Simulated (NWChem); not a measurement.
System: AlPH$_{6}$O$_{2}$; SMILES of its parts P.[OH][AlH][OH]

The following NWChem deck was run.

```
start job
memory heap 200 mb stack 900 mb global 1100 mb
geometry units angstroms noautosym nocenter noautoz
  Al    -0.065470    -0.814721     0.430679
  H      0.129348    -0.839351     2.008224
  O      1.117996    -1.481192    -0.628249
  H      1.905969    -1.928451    -0.317194
  O     -1.677152    -0.734887    -0.180502
  H     -1.906954    -1.102636    -1.035701
  P      0.117722     1.731415    -0.064105
  H     -0.920868     2.499843     0.519059
  H     -0.132412     2.052589    -1.422321
  H      1.189881     2.636596     0.161763
end
basis spherical
  Al library aug-cc-pvdz
  H library aug-cc-pvdz
  O library aug-cc-pvdz
  P library aug-cc-pvdz
end
dft
  xc hfexch
  iterations 150
end
property
  response 1 0.0
end
task dft property
```

NWChem printed, in part:

```
             Northwest Computational Chemistry Package (NWChem) 7.3.0
             --------------------------------------------------------

                             Geometry "geometry" -> ""
                             -------------------------

 Output coordinates in angstroms (scale by  1.889725989 to convert to a.u.)

  No.       Tag          Charge          X              Y              Z
 ---- ---------------- ---------- -------------- -------------- --------------
    1 Al                  13.0000    -0.06547000    -0.81472100     0.43067900
    2 H                    1.0000     0.12934800    -0.83935100     2.00822400
    3 O                    8.0000     1.11799600    -1.48119200    -0.62824900
    4 H                    1.0000     1.90596900    -1.92845100    -0.31719400
    5 O                    8.0000    -1.67715200    -0.73488700    -0.18050200
    6 H                    1.0000    -1.90695400    -1.10263600    -1.03570100
    7 P                   15.0000     0.11772200     1.73141500    -0.06410500
    8 H                    1.0000    -0.92086800     2.49984300     0.51905900
    9 H                    1.0000    -0.13241200     2.05258900    -1.42232100
   10 H                    1.0000     1.18988100     2.63659600     0.16176300

 Effective nuclear repulsion energy (a.u.)     216.8921104441

  xc_inp: hfexch multiplicative factor not found.
                              NWChem Property Module
                              ----------------------

                                 NWChem DFT Module
                                 -----------------

 Summary of "ao basis" -> "ao basis" (spherical)
 ------------------------------------------------------------------------------
       Tag                 Description            Shells   Functions and Types
 ---------------- ------------------------------  ------  ---------------------
 Al                       aug-cc-pvdz               11       27   5s4p2d
 H                        aug-cc-pvdz                5        9   3s2p
 O                        aug-cc-pvdz                9       23   4s3p2d
 P                        aug-cc-pvdz               11       27   5s4p2d

            General Information
            -------------------
          SCF calculation type: DFT
          Wavefunction type:  closed shell.
          No. of atoms     :    10
          No. of electrons :    50
           Alpha electrons :    25
            Beta electrons :    25
          Charge           :     0
          Spin multiplicity:     1
          Use of symmetry is: off; symmetry adaption is: off
          Maximum number of iterations: 150
          AO basis - number of functions:   154
                     number of shells:    70
          Convergence on energy requested:  1.00D-06
          Convergence on density requested:  1.00D-05
          Convergence on gradient requested:  5.00D-04

              XC Information
              --------------
                     Hartree-Fock (Exact) Exchange  1.000

      Superposition of Atomic Density Guess
      -------------------------------------

 Sum of atomic energies:        -735.05609319

      Non-variational initial energy
      ------------------------------

 Total energy =    -735.995912
 1-e energy   =   -1448.150556
 2-e energy   =     495.262533
 HOMO         =      -0.334184
 LUMO         =      -0.010566

   convergence    iter        energy       DeltaE   RMS-Dens  Diis-err
 ---------------- ----- ----------------- --------- --------- ---------
 d= 0,ls=0.0,diis     1   -735.8612410239 -9.53D+02  7.97D-03  1.17D+00
 d= 0,ls=0.0,diis     2   -735.9559789905 -9.47D-02  2.51D-03  5.18D-01
 d= 0,ls=0.0,diis     3   -736.0047708409 -4.88D-02  1.03D-03  5.84D-03
 d= 0,ls=0.0,diis     4   -736.0063071598 -1.54D-03  2.77D-04  2.36D-04
 d= 0,ls=0.0,diis     5   -736.0063895248 -8.24D-05  8.39D-05  1.45D-05
  Resetting Diis
 d= 0,ls=0.0,diis     6   -736.0063960132 -6.49D-06  1.56D-05  6.07D-07
 d= 0,ls=0.0,diis     7   -736.0063962667 -2.53D-07  2.23D-06  4.58D-08

         Total DFT energy =     -736.006396266701
      One electron energy =    -1452.719132798049
           Coulomb energy =      559.360530955703
    Exchange-Corr. energy =      -59.539904868408
 Nuclear repulsion energy =      216.892110444053

 Numeric. integr. density =        0.000000000000

                       DFT Final Molecular Orbital Analysis
                       ------------------------------------

 Vector   23  Occ=2.000000D+00  E=-4.666558D-01
              MO Center= -2.2D-01, -1.1D+00, -3.5D-01, r^2= 3.0D+00
   Bfn.  Coefficient  Atom+Function         Bfn.  Coefficient  Atom+Function
  ----- ------------  ---------------      ----- ------------  ---------------
    74      0.396133   5 O  py               42     -0.336549   3 O  py
    77      0.304572   5 O  py               45     -0.253037   3 O  py
    41     -0.227076   3 O  px               44     -0.185078   3 O  px
    75     -0.126421   5 O  pz               43      0.120491   3 O  pz
    78     -0.108981   5 O  pz               46      0.095519   3 O  pz

 Vector   24  Occ=2.000000D+00  E=-4.493044D-01
              MO Center=  2.2D-01, -5.5D-01,  3.3D-01, r^2= 4.0D+00
   Bfn.  Coefficient  Atom+Function         Bfn.  Coefficient  Atom+Function
  ----- ------------  ---------------      ----- ------------  ---------------
    42      0.254675   3 O  py               43      0.247475   3 O  pz
    28     -0.227081   2 H  s                45      0.205176   3 O  py
    73      0.195232   5 O  px              110      0.194876   7 P  py
    46      0.187231   3 O  pz              113      0.183219   7 P  py
    76      0.173532   5 O  px                4     -0.155143   1 Al s

 Vector   25  Occ=2.000000D+00  E=-4.007062D-01
              MO Center= -1.6D-02,  1.3D-03,  7.5D-01, r^2= 4.0D+00
   Bfn.  Coefficient  Atom+Function         Bfn.  Coefficient  Atom+Function
  ----- ------------  ---------------      ----- ------------  ---------------
     4      0.318856   1 Al s                28      0.296527   2 H  s
   113      0.289786   7 P  py              110      0.268628   7 P  py
   104     -0.210605   7 P  s                11      0.181777   1 Al pz
    74      0.181279   5 O  py               77      0.154606   5 O  py
   103     -0.150946   7 P  s                43     -0.113865   3 O  pz

 Vector   26  Occ=0.000000D+00  E= 2.821649D-02
              MO Center=  1.0D+00,  2.8D+00,  1.0D-02, r^2= 1.8D+01
   Bfn.  Coefficient  Atom+Function         Bfn.  Coefficient  Atom+Function
  ----- ------------  ---------------      ----- ------------  ---------------
   105      3.369016   7 P  s               148     -1.209454  10 H  s
   139     -0.800545   9 H  s               104      0.700449   7 P  s
    13     -0.645997   1 Al py              130     -0.613019   8 H  s
     5     -0.583305   1 Al s               147     -0.567017  10 H  s
     4      0.502852   1 Al s                72     -0.488940   5 O  s

 Vector   27  Occ=0.000000D+00  E= 3.217909D-02
              MO Center=  6.8D-01, -6.3D-01,  4.0D-01, r^2= 3.5D+01
   Bfn.  Coefficient  Atom+Function         Bfn.  Coefficient  Atom+Function
  ----- ------------  ---------------      ----- ------------  ---------------
    30      2.243160   2 H  s                 5     -1.640102   1 Al s
    17     -1.624799   1 Al pz               15     -1.358352   1 Al px
    94     -0.900757   6 H  s                40      0.643796   3 O  s
    12     -0.629974   1 Al px               62      0.619826   4 H  s
   105     -0.600924   7 P  s                 4     -0.486047   1 Al s

 Vector   28  Occ=0.000000D+00  E= 3.705489D-02
              MO Center=  2.9D-01, -2.9D+00,  1.7D-02, r^2= 2.5D+01
   Bfn.  Coefficient  Atom+Function         Bfn.  Coefficient  Atom+Function
  ----- ------------  ---------------      ----- ------------  ---------------
     5      2.953506   1 Al s                16      1.715071   1 Al py
    30     -1.475776   2 H  s               139     -1.201419   9 H  s
    72      1.128508   5 O  s               130     -0.933979   8 H  s
   116      0.926642   7 P  py              148     -0.925466  10 H  s
   105      0.658995   7 P  s                40      0.605021   3 O  s

     Multipole analysis of the density
     ---------------------------------

     L   x y z        total         alpha         beta         nuclear
     -   - - -        -----         -----         ----         -------
     0   0 0 0     -0.000000    -25.000000    -25.000000     50.000000

     1   1 0 0      0.551479      3.387706      3.387706     -6.223933
     1   0 1 0      1.179047     -0.326814     -0.326814      1.832675
     1   0 0 1     -0.315548      1.655348      1.655348     -3.626244

     2   2 0 0    -29.868663    -90.521086    -90.521086    151.173509
     2   1 1 0     -0.411611      1.141971      1.141971     -2.695553
     2   1 0 1      2.622109      5.139057      5.139057     -7.656005
     2   0 2 0    -24.229961   -188.027584   -188.027584    351.825207
     2   0 1 1     -0.067078     -2.090470     -2.090470      4.113863
     2   0 0 2    -31.323632    -39.616515    -39.616515     47.909399

 *** CALLING NEW AORESP DRIVER FOR CLOSED AND OPEN SHELLS ***
 Entering AOResponse driver routine

--------------------------------------------------------------------------------

[...]

 DFT Linear Response polarizability / au
 Frequency  =       0.0000000 / au
              X              Y              Z
 -----------------------------------------------
 X      54.7272776      0.4897568      0.4945799
 Y       0.4897559     65.0703375     -2.0564848
 Z       0.4945816     -2.0564955     55.1988582
 -----------------------------------------------
 Eigenvalues =      54.1687578     65.4953017     55.3324138
 Isotropic   =      58.3321578
 Anisotropic =      10.7918716
 -----------------------------------------------

 Magnetic Dipole Response Matrix (nonzero elements):

 Exiting AOResponse driver routine
```

Level: Hartree-Fock/aug-cc-pVDZ. Geometry: optimised at PBE0/def2-SVP.
